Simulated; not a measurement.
Reactions of C₂H₁₀BNSi (`CBN[SiH2]C`).

Gas-phase electronic energies from the program, PBE0-D4/def2-TZVP geometries. CCSD(T)/CBS is the MP2 limit (def2-TZVPP, def2-QZVPP) plus CCSD(T) − MP2 in def2-TZVPP, frozen cores. This one scheme is used for every species. Functionals use def2-TZVPP. Elements past krypton have def2 core potentials. For Ga, W outer-core shells are correlated without core-valence functions, which leaves a few kJ/mol of doubt a bond. Scalar relativity is left out up to krypton. One conformer a species, not always the lowest.

```tsv
reaction	B2PLYP (kcal/mol)	MP2/CBS(def2) (kcal/mol)
`CBN[SiH2]C` + `[CH3][AlH][OH]` → `[CH3][AlH][O][SiH2]C` + `CBN`	-18.1	-16.4
`CBN[SiH2]C` + H–F → `C[SiH2]F` + `CBN`	-24.9	-21.2
`CBN[SiH2]C` + `[OH][W]([OH])([OH])([OH])=[S]` → `C[O][W]([OH])([OH])([OH])=[S]` + `BN[SiH2]C`	17.2	19.6
`CBN[SiH2]C` + PH₃ → `CBP` + `C[SiH2]N`	26.3	26.2
`CBN[SiH2]C` + `O[SiH2]F` → `CBO[SiH2]F` + `C[SiH2]N`	-1.0	0.4
`CBN[SiH2]C` + HCl → `CBCl` + `C[SiH2]N`	7.6	8.1
`CBN[SiH2]C` + `O[SiH](F)O[SiH2]F` → `CO[SiH](F)O[SiH2]F` + `BN[SiH2]C`	23.0	25.8
`CBN[SiH2]C` + `[SH][GaH2]` → `C[S][GaH2]` + `CBN[SiH3]`	15.2	15.5
`CBN[SiH2]C` + `O[SiH2][SiH3]` → `CBO[SiH2][SiH3]` + `C[SiH2]N`	-1.2	-0.4
`CBN[SiH2]C` + `OCO` → `CBOCO` + `C[SiH2]N`	-2.2	-0.7
```

(1) Give the CCSD(T)/CBS values in the same order. (Best estimate.)

Largest T1 diagnostic: 0.022, for `[OH][W]([OH])([OH])([OH])=[S]`.

## Answers

(1) The calculation gave: -16.7, -21.7, 18.8, 26.3, 0.0, 8.7, 24.3, 15.4, -0.7, -0.9 kcal/mol.

Wall-clock times of runs on species here (2 to 15 atoms): PBE0-D4/def2-TZVPP single point (25 runs), 0.15 to 8.5 s each on 2 to 4 threads, plus one NVIDIA H100 GPU for 3 of the runs; PBE0-D4/def2-TZVP vibrational analysis (20 runs), 1.2 s to 4.1 min each on 2 to 4 threads, plus one NVIDIA H100 GPU for 2 of the runs. They ran on various AMD EPYC, Arm Neoverse and Intel Xeon processors (where recorded). Some hosts and some GPUs were shared with other jobs. The program was a development build.
